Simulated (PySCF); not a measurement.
C2H8O2Si, SMILES [SiH2](OC)OC.

Coordinates come from a ωB97X-D3(BJ)/def2-SVP optimisation. The values are those of a single conformer.

Two levels are set side by side: TDDFT-PBE/def2-SVPD (PySCF) and TDDFT-PBE0/def2-SVPD (PySCF). Vertical, same geometry. The lowest singlet is HOMO→LUMO 99 % with PBE and HOMO→LUMO 86 % with the other functional; states are paired by order. Differences are taken from unrounded values.

```
quantity                              TDDFT-PBE0
------------------------------------  ----------
lowest singlet excitation (eV)              7.28
lowest triplet excitation (TDA) (eV)        6.97
```

Problem. What does TDDFT-PBE give, and how far is it from TDDFT-PBE0? (An estimate is asked for; the answer gives what the named calculation found.)

Solution. 
```
quantity                              TDDFT-PBE  TDDFT-PBE minus TDDFT-PBE0
------------------------------------  ---------  --------------------------
lowest singlet excitation (eV)             6.41                       -0.87
lowest triplet excitation (TDA) (eV)       6.21                       -0.75
```

Functionals without exact exchange tend to place singlet excitations lower, as here. Differences between two approximate levels are no errors against the true value.

Rough cost on one machine, each run with all the roots and properties that it gave: TDDFT-PBE0 against TDDFT-PBE about 5 times.
